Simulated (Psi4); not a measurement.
Cl$_{2}$CrO$_{2}$ (SMILES [O]=[Cr](=[O])([Cl])[Cl]), singlet, geometry from GFN2-xTB (such geometries of metal compounds can be far from the true shape).

Input for Psi4:
```
memory 2 GB

molecule mol {
0 1
Cr    0.361620   -0.063061    0.116552
O     1.440452   -0.592340   -0.864084
O     0.790453    0.203307    1.583117
Cl   -0.386161    1.668254   -0.644959
Cl   -1.174200   -1.396152    0.142046
}

set {
  basis sto-3g
  reference rks
}

energy('pbe0')
print_variables()
```

Question: What is the computed nuclear repulsion energy (PBE0/STO-3G (Psi4 1.11))?

Answer: 501.7588 Eh

Question: What is the computed dipole moment (PBE0/STO-3G)?

Answer: 1.31 D
